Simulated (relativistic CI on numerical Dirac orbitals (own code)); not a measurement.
## Energy levels of Bh IV

These numbers are calculated, not measured: Dirac-Coulomb-Breit CI, orbitals from a KLI potential per configuration, model QED (radiative potential, 1s self-energy scaled to tabulated hydrogen-like ionisation energies), valence Slater integrals scaled by 0.85, P86 correlation energy added to each configuration (own radial code, finite nucleus).

Configurations in the expansion (outside the closed core [Xe] 4f14 5d10 5f14 6s2): 6p⁶6d⁴, 6p⁶6d²7s², 6p⁶6d³7p, 6p⁶6d²7s7p, 6p⁶6d³6f, 6p⁶6d³8s, 6p⁶6d³7d, 6p⁶6d²6f², 6p⁶6d²7s8s, 6p⁶6d³8p, 6p⁶6d²7p², 6p⁶6d²6f7s, 6p⁶6d³9s, 6p⁶6d³8d, 6p⁶6d³7f, 6p⁶6d³9p, 6p⁶6d²5g², 6p⁶6d³5g, 6p⁶6d³9d, 6p⁵6d⁵, 6p⁶6d²5g7s, 6p⁶6d²7p8s, 6p⁶6d²6f7p, 6p⁶6d²5g6f. Levels of other configurations are missing.

```
No.  Configuration  Term  J  E (cm⁻¹)   %  Next component (%)  Landé g       jj configuration (%)
 41       6p⁶6d³7p   ³D°  1   70610.8  41              28 ⁵F°    0.515         6d3/2^3 7p1/2 (70)
 42      6p⁶6d²7s²    ¹G  4   71198.2  50               24 ³F    1.080               6d5/2^2 (58)
 43     6p⁶6d²7s7p   ⁵G°  2   75849.2  52     17 6p⁶6d³7p ⁵G°    0.487      6d3/2^2 7s 7p1/2 (69)
 44         6p⁶6d⁴    ¹S  0   76221.3  42     39 6p⁶6d²7s² ¹S                        6d5/2^2 (45)
 45       6p⁶6d³7p   ⁵G°  3   76513.4  51              19 ³F°    0.984   6d3/2^2 6d5/2 7p1/2 (79)
 46       6p⁶6d³7p   ³D°  2   76851.9  26              15 ⁵G°    1.017   6d3/2^2 6d5/2 7p1/2 (78)
 47         6p⁶6d⁴    ¹D  2   77336.5  47     26 6p⁶6d²7s² ¹D    1.051               6d5/2^2 (38)
 48       6p⁶6d³7p   ³P°  0   78928.4  37              22 ¹S°            6d3/2^2 6d5/2 7p1/2 (78)
 49       6p⁶6d³7p   ³D°  1   79027.4  40              22 ⁵D°    0.963   6d3/2^2 6d5/2 7p1/2 (75)
 50     6p⁶6d²7s7p   ⁵G°  3   80694.8  43              15 ³F°    0.971      6d3/2^2 7s 7p1/2 (52)
 51       6p⁶6d³7p   ³G°  4   81790.6  25              25 ³H°    1.047   6d3/2^2 6d5/2 7p1/2 (79)
 52       6p⁶6d³7p   ³D°  2   82177.5  22              16 ⁵F°    1.104   6d3/2^2 6d5/2 7p1/2 (65)
 53       6p⁶6d³7p   ³G°  5   83484.1  23              21 ³H°    1.071   6d3/2^2 6d5/2 7p1/2 (84)
 54     6p⁶6d²7s7p   ⁵F°  1   85527.5  18     13 6p⁶6d³7p ³S°    1.285   6d3/2^2 6d5/2 7p1/2 (36)
 55       6p⁶6d³7p   ⁵D°  3   86408.6  14              13 ³D°    1.148   6d3/2^2 6d5/2 7p1/2 (56)
 56       6p⁶6d³7p   ³F°  4   88534.3  23              13 ⁵G°    1.166   6d3/2^2 6d5/2 7p1/2 (55)
 57     6p⁶6d²7s7p   ³D°  2   89909.4  18              18 ⁵F°    1.095      6d3/2^2 7s 7p1/2 (65)
 58     6p⁶6d²7s7p   ⁵F°  1   90122.5  28              15 ³D°    0.944      6d3/2^2 7s 7p1/2 (47)
 59     6p⁶6d²7s7p   ⁵D°  0   90269.8  56     18 6p⁶6d³7p ⁵D°               6d3/2^2 7s 7p1/2 (61)
 60     6p⁶6d²7s7p   ⁵F°  3   91446.7  19              12 ⁵D°    1.213  6d3/2 6d5/2 7s 7p1/2 (62)
 61       6p⁶6d³7p   ⁵G°  4   94944.0  18              14 ³H°    1.166   6d3/2 6d5/2^2 7p1/2 (56)
 62       6p⁶6d³7p   ³P°  2   95062.8  20              14 ⁵P°    1.466   6d3/2 6d5/2^2 7p1/2 (41)
 63       6p⁶6d³7p   ³G°  3   95319.3  19              16 ⁵F°    1.106   6d3/2 6d5/2^2 7p1/2 (68)
 64     6p⁶6d²7s7p   ⁵D°  1   96342.7  61              11 ³P°    1.232      6d3/2^2 7s 7p1/2 (42)
 65     6p⁶6d²7s7p   ⁵G°  4   96374.7  32     29 6p⁶6d³7p ³H°    1.067  6d3/2 6d5/2 7s 7p1/2 (40)
 66       6p⁶6d³7p   ⁵D°  2   96591.1  18   14 6p⁶6d²7s7p ⁵D°    1.234  6d3/2 6d5/2 7s 7p1/2 (41)
 67       6p⁶6d³7p   ⁵D°  0   96858.4  51   18 6p⁶6d²7s7p ⁵D°            6d3/2 6d5/2^2 7p1/2 (63)
 68       6p⁶6d³7p   ⁵D°  1   97228.5  45              18 ³D°    1.201   6d3/2 6d5/2^2 7p1/2 (69)
 69       6p⁶6d³7p   ³I°  5   98942.5  36              19 ⁵G°    1.087   6d3/2 6d5/2^2 7p1/2 (80)
 70       6p⁶6d³7p   ³D°  3   99123.6  16              13 ⁵D°    1.184   6d3/2^2 6d5/2 7p1/2 (45)
 71       6p⁶6d³7p   ⁵D°  2   99439.8  18   12 6p⁶6d²7s7p ⁵D°    1.192   6d3/2 6d5/2^2 7p1/2 (45)
 72      6p⁶6d²7s²    ¹S  0   99507.5  43        40 6p⁶6d⁴ ¹S                        6d5/2^2 (44)
 73     6p⁶6d²7s7p   ³G°  3  100563.8  18     11 6p⁶6d³7p ³D°    1.102  6d3/2 6d5/2 7s 7p1/2 (41)
 74       6p⁶6d³7p   ³H°  4  100784.5  20              19 ¹G°    1.061   6d3/2 6d5/2^2 7p1/2 (60)
 75     6p⁶6d²7s7p   ⁵D°  4  101703.3  18              11 ³F°    1.174  6d3/2 6d5/2 7s 7p1/2 (33)
 76       6p⁶6d³7p   ⁵D°  0  101769.0  43              41 ³P°                  6d3/2^3 7p3/2 (82)
 77       6p⁶6d³7p   ⁵P°  2  102346.1  14              13 ³F°    1.111   6d3/2 6d5/2^2 7p1/2 (38)
 78     6p⁶6d²7s7p   ⁵G°  5  102700.8  25              23 ³G°    1.223  6d3/2 6d5/2 7s 7p1/2 (40)
 79       6p⁶6d³7p   ⁵P°  1  102802.2  32   20 6p⁶6d²7s7p ⁵P°    2.126  6d3/2 6d5/2 7s 7p1/2 (34)
 80       6p⁶6d³7p   ⁵D°  3  102983.3  17              13 ³F°    1.188  6d3/2 6d5/2 7s 7p1/2 (36)
 81       6p⁶6d³7p   ⁵F°  1  103274.0  22              17 ³P°    1.283   6d3/2 6d5/2^2 7p1/2 (38)
 82       6p⁶6d³7p   ⁵D°  1  104222.5  27              23 ³D°    1.150         6d3/2^3 7p3/2 (54)
 83       6p⁶6d³7p   ³D°  2  104741.9  22              19 ⁵D°    1.159         6d3/2^3 7p3/2 (52)
 84       6p⁶6d³7p   ³I°  6  105845.4  44              34 ³H°    1.068   6d3/2 6d5/2^2 7p1/2 (95)
 85       6p⁶6d³7p   ³D°  3  106290.6  19              18 ¹F°    1.113         6d3/2^3 7p3/2 (34)
```

Energies count from the lowest computed level; ° marks odd parity. Filled j subshells are mostly left out of the jj labels.

The mean weight of the leading LS term, summed over parents, in these 45 levels is 30 %, and that of the leading jj configuration (from the same eigenvectors) 56 %, so jj coupling describes them better and the LS labels are nominal.

Correlation outside the listed configurations is missing or only estimated: errors of thousands of cm⁻¹ between configurations and terms are usual at this charge. Rates and lifetimes follow the computed energies and can be off by large factors. The fine structure of a lone outer electron comes out too small, for d and f at times inverted, and misplaced configurations move strength between like terms.

LS names give the leading component of a level, which can be under half, so a name can repeat, a term be missing and a line seem to break the LS rules.

Time and hardware: the calculation behind this needed 9.6 s on one thread (processor not recorded).
